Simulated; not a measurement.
Calculated with an electronic-structure code (gas phase, PBE0-D4/def2-TZVP geometries, no zero-point term in ΔE). CBS: MP2 limit from def2 TZ/QZ plus the TZ coupled-cluster correction, frozen cores. This one scheme is used for every species. Functionals use def2-TZVPP. HSE06 is defined as in plane-wave codes. For Ga outer-core shells are correlated without core-valence functions, which leaves a few kJ/mol of doubt a bond. Scalar relativity is left out up to krypton. Each species was taken in one conformer, which may not be the lowest.

Consider the ligand exchange at a Ga–C bond: `BN[CH2][GaH2]` + `BN` → `B[NH][GaH2]` + `BNC`.

```tsv
level	ΔE (kJ/mol)	difference from CCSD(T)/CBS
HSE06-D4	-61.5	6.4
BHLYP-D4	-70.3	-2.4
ωB97X-V	-67.4	0.5
revPBE	-58.9	9.0
BLYP	-63.6	4.3
r2SCANh	-66.7	1.2
CAM-B3LYP	-68.0	-0.1
CCSD/def2-SVP	-76.1	-8.2
MP2/def2-TZVPP	-72.6	-4.7
HF/CBS(def2)	-82.0	-14.1
CCSD(T)/CBS	-67.9	0
```

Largest T1 diagnostic among the species: 0.013.

From BLYP to BHLYP (50 % exact exchange), in def2-TZVPP and without D4, ΔE moves by −8.1 kJ/mol. At CCSD(T), def2-SVP lies −7.7 kJ/mol from the extrapolated value and def2-TZVPP −3.0 kJ/mol. Leaving LDA and LC-ωPBE aside and taking each functional with its dispersion term where it has one, the values, not all of them listed here, spread over 12.6 kJ/mol, from BHLYP-D4 to PBE-D4.

CCSD(T)/CBS has its own doubt, a few kJ/mol and more with outer-core shells, so smaller differences from it don't rank the levels.

Wall times of runs on species here (6 to 11 atoms): HSE06-D4/def2-TZVPP single point, 0.65 s on 2 threads; CCSD(T)/def2-SVP single point (4 runs), 0.35 to 6.5 s each on 2 to 4 threads; wB97X-V/def2-TZVPP single point (4 runs), 1.8 to 8 s each on 2 to 4 threads; PBE0-D4/def2-TZVP vibrational analysis (4 runs), 9 s to 2.3 min each on 2 to 4 threads. They ran on Arm Neoverse V1 or Arm Neoverse V2 (where recorded). Some hosts were shared, and the program was a development build.
